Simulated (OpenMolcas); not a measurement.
Cr3+ (d3) in a complex was computed by CASSCF with the d shell active (OpenMolcas, ANO-RCC-VDZP on the metal). Its lowest spin-free states, and all those of the highest spin:

| 2S+1 | Degeneracy | E (cm-1) |
| --- | --- | --- |
| 4 | 1 | 0.0 |
| 2 | 2 | 18099 |
| 2 | 3 | 18866 |
| 2 | 3 | 27917 |
| 4 | 3 | 29585 |
| 4 | 3 | 39325 |
| 2 | 1 | 43979 |
| 2 | 3 | 46045 |
| 2 | 3 | 47199 |
| 2 | 2 | 49273 |
| 2 | 3 | 53003 |
| 2 | 3 | 59445 |
| 4 | 3 | 63345 |

Question: Is the site octahedral, tetrahedral or cube-like, axial, or of lower symmetry?

Answer: The states with 2S+1 = 4 have orbital degeneracies 1, 3, 3, 3. Threefold states need a cubic site. For d3 at this spin an octahedron puts the single A2 below the threefold T2 and a tetrahedron or cube puts the threefold T1 below the threefold T2, so the site is octahedral. The first gap at this spin, 29600 cm-1, is |10Dq| in ligand-field theory. The run had Cr3+ with 6 ligands (cyanide (C-bound)) in octahedral coordination (Oh) at 1.99 Å. A charge of +0.5 e stands 2.6 Å behind each ligand. Ligand basis ANO-RCC-VDZP.

Without dynamic correlation the repulsion within the d shell is too large (B by tens of per cent), so at a given field states of lower spin stand too high. The least metal-like active orbital is 81 % on the metal (Löwdin) and no ligand orbital is active, so the numbers are rough. Ligand-to-metal charge-transfer states are missing. With cyanide B can be far above the real value. With no ligand orbital active B as a rule stays too high, so bands that hang on it stand too high and its fall with covalency is understated. No π* orbital is active, which lowers the field, and the bond length is a model value, so 10Dq can be off either way by tens of per cent, and charge-transfer states below the high d-d states are missing. No measured value stands beside these numbers; the geometry is a model, was not optimised and need not be the one that this ion takes.

Time and hardware: the OpenMolcas run behind this (13 atoms in its input) took 49 s on one thread of Arm Neoverse V1. The command was `OMP_NUM_THREADS=1 MOLCAS_MEM=2457 MOLCAS_PROJECT=a pymolcas a.inp > a.log`. The host was shared, so the time is rough.
